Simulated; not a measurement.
Reactions of `N[SiH](O)S`.

Gas-phase electronic energies from the program, PBE0-D4/def2-TZVP geometries. CBS: MP2 limit from def2 TZ/QZ plus the TZ coupled-cluster correction, frozen cores. This one scheme is used for every species. DFT in def2-TZVPP. For Ge outer-core shells are correlated without core-valence functions, which leaves a few kJ/mol of doubt a bond. Scalar relativity is left out up to krypton. One conformer a species, not always the lowest.

```csv
reaction,ωB97M-V (kJ/mol),CCSD/CBS(def2) (kJ/mol),B2PLYP (kJ/mol),r2SCAN-D4 (kJ/mol)
`N[SiH](O)S` + CH₃NH₂ → `CN[SiH](N)O` + H₂S,-6,-7,-6,-2
`N[SiH](O)S` + `C[SiH](N)[GeH2][NH2]` → `[NH2][GeH2][SiH](N)O` + `C[SiH](N)S`,4,3,3,5
`N[SiH](O)S` + `CCl` → `N[SiH](S)CCl` + H₂O,106,107,114,108
`N[SiH](O)S` + CH₃OH → `CO[SiH](N)O` + H₂S,-51,-52,-53,-48
`N[SiH](O)S` + NH₃ → `N[SiH](N)O` + H₂S,-5,-6,-7,-1
`N[SiH](O)S` + PH₃ → `O[SiH](P)S` + NH₃,47,46,47,40
```

Give the CCSD(T)/CBS values in the same order. (Best estimate.)

The program gave: -6, 4, 103, -50, -4, 42 kJ/mol.

Largest T1 diagnostic: 0.013, for PH₃.

Wall times of runs on species here: PBE0-D4/def2-TZVP relaxation (16 runs), 0.6 to 73 s each. They ran on 2 to 4 threads of various AMD EPYC and Arm Neoverse processors (where recorded), plus one NVIDIA H100 GPU for 2 of the runs. Some shared hosts and GPUs; development build.
